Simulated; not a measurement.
A set of 12 reactions (ligand exchange), with CCSD(T)/CBS values in kJ/mol:

```json
{"reaction": "`[OH][AlH][NH][SiH3]` + `[OH][Ga]([OH])[OH]` → `[OH][Ga]([OH])[O][SiH3]` + `[NH2][AlH][OH]`", "ΔE": "-46.3"}
{"reaction": "`[OH][Al]([F])[ZnH]` + CH₃OH → `C[O][Al]([OH])[F]` + `[ZnH2]`", "ΔE": "-86.1"}
{"reaction": "`FC[SiH2][SiH3]` + H–F → `FC[SiH2]F` + SiH₄", "ΔE": "-128.4"}
{"reaction": "`[F][In]([F])[SiH3]` + `[CH3][Ge][OH]` → `[CH3][Ge][O][SiH3]` + `[F][InH][F]`", "ΔE": "-50.5"}
{"reaction": "`B[SiH](C)Cl` + HBr → `C[SiH](Cl)Br` + BH₃", "ΔE": "-121.7"}
{"reaction": "`B[SiH2]N` + `CNC` → `BN(C)C` + `N[SiH3]`", "ΔE": "-188.5"}
{"reaction": "`C[CH2][Cd][Cl]` + CH₃SH → `C[S][Cd][Cl]` + `CC`", "ΔE": "-100.8"}
{"reaction": "`NB(F)[SiH2]Cl` + `[NH2][AlH2]` → `[AlH2][NH][SiH2]Cl` + `NBF`", "ΔE": "-88.8"}
{"reaction": "`BOC=N` + `[SH][GaH][Cl]` → `B[S][GaH][Cl]` + `N=CO`", "ΔE": "25.1"}
{"reaction": "`[F][AlH][CH2]CCl` + H₂S → `[F][AlH][SH]` + `CCCl`", "ΔE": "-123.4"}
{"reaction": "`CB(N)C[SiH3]` + `O[SiH2][SiH3]` → `[SiH3]O[SiH2][SiH3]` + `CB(C)N`", "ΔE": "-98.2"}
{"reaction": "`BC([SiH3])B[SiH3]` + `[CH3][In]([OH])[F]` → `[CH3][In]([F])[O][SiH3]` + `BC(B)[SiH3]`", "ΔE": "-122.3"}
```

Gas-phase electronic energies from the program, PBE0-D4/def2-TZVP geometries. CCSD(T)/CBS is the MP2 limit (def2-TZVPP, def2-QZVPP) plus CCSD(T) − MP2 in def2-TZVPP, frozen cores. This one scheme is used for every species. Functionals use def2-TZVPP. B3LYP here is the variant with VWN-RPA as its local correlation; programs differ in this. def2 core potentials past Kr. For Br, Cd, Ga, Ge, In outer-core shells are correlated without core-valence functions, which leaves a few kJ/mol of doubt a bond. Scalar relativity is left out up to krypton. Each species was taken in one conformer, which may not be the lowest.

Give the mean, mean absolute and largest difference (level minus CCSD(T)/CBS, kJ/mol) for: PBE-D4, PBE0-D4, B3LYP-D4, ωB97X-V, ωB97M-V, B2PLYP, r2SCAN, PBE0, HF/def2-TZVPP, CCSD(T)/def2-TZVPP, MP2/def2-QZVPP, SCS-MP2/def2-QZVPP, HF/CBS(def2), CCSD/CBS(def2). (An estimate is asked.)

Computed: 
| level | mean | mean absolute | largest |
| --- | --- | --- | --- |
| PBE-D4 | 12.3 | 14.2 | 30.0 |
| PBE0-D4 | 7.3 | 8.8 | 18.4 |
| B3LYP-D4 | 0.3 | 2.7 | 4.9 |
| ωB97X-V | 1.1 | 2.2 | 5.0 |
| ωB97M-V | -0.3 | 2.0 | -8.3 |
| B2PLYP | -2.6 | 3.8 | -12.4 |
| r2SCAN | 1.0 | 3.7 | 6.3 |
| PBE0 | 7.1 | 8.5 | 14.7 |
| HF/def2-TZVPP | -14.5 | 19.1 | -40.8 |
| CCSD(T)/def2-TZVPP | 0.5 | 2.5 | 8.9 |
| MP2/def2-QZVPP | -4.8 | 5.7 | -10.9 |
| SCS-MP2/def2-QZVPP | -6.1 | 7.1 | -14.1 |
| HF/CBS(def2) | -15.7 | 20.5 | -43.5 |
| CCSD/CBS(def2) | -1.5 | 2.6 | -5.6 |

The largest T1 diagnostic in the set is 0.017, for `[F][InH][F]` (customary mark 0.02).

CCSD(T)/CBS is a level of theory with its own doubt, and the functionals carry their triple-zeta basis error, so these figures describe this set and don't rank the functionals.

Wall times of runs on species here (2 to 15 atoms): PBE-D4/def2-TZVPP single point (48 runs), 0.2 to 9.1 s each on 2 to 4 threads; B3LYP-D4/def2-TZVPP single point (48 runs), 0.25 to 17 s each on 2 to 4 threads; B97M-V/def2-TZVPP single point (44 runs), 0.45 to 21 s each on 2 to 4 threads; CCSD(T)/def2-TZVPP single point (46 runs), 0.25 s to 15 min each on 2 to 4 threads, plus one NVIDIA H100 GPU for 10 of the runs; MP2/def2-QZVPP single point (26 runs), 6 to 55 s each on 2 to 4 threads, plus one NVIDIA H100 GPU for 3 of the runs; PBE0-D4/def2-TZVP vibrational analysis (44 runs), 1.2 s to 7.9 min each on 2 to 4 threads, plus one NVIDIA H100 GPU for one of the runs. They ran on various AMD EPYC, Arm Neoverse and Intel Xeon processors (where recorded). Some hosts and some GPUs were shared with other jobs. The program was a development build.
